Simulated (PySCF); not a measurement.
Finite-field polarisability of In⁻ (indium, charge -1)

[Kr] 4d10 5s2 5p2, high-spin 3P determinant. Calculation: PySCF 2.14, in aug-cc-pVTZ-DK3 (8s7p5d2f, 68 functions); the spin-free X2C one-electron Hamiltonian (Gaussian nucleus). Frozen: [Kr] 4d10. Energy changes in a uniform field (μhartree):

```tsv
axis	F (au)	HF	MP2	CCSD	CCSD(T)
x	0.001	-95.710	-91.751	-94.742	-95.271
x	0.002	-382.901	-367.048	-378.990	-381.092
y	0.00064	-99.336	-89.887	-94.383	-94.403
y	0.00128	-399.665	-359.742	-378.378	-378.272
z	0.00064	-99.336	-89.887	-94.383	-94.403
z	0.00128	-399.665	-359.743	-378.378	-378.272
```

(1) Derive α along x at CCSD(T) from the two fields.

(2) And the mean polarisability at each level?

The polarisability of an anion needs two sets of diffuse s and p functions; this basis lacks them, so these values show the method and not the converged property.

## Answers

(1) With ΔE = −αF²/2 − γF⁴/24, α = −(16 ΔE(F) − ΔE(2F))/(6F²) = 190.5 bohr³.

(2) HF 386.5, MP2 353.7, CCSD 370.2, CCSD(T) 370.6 bohr³.
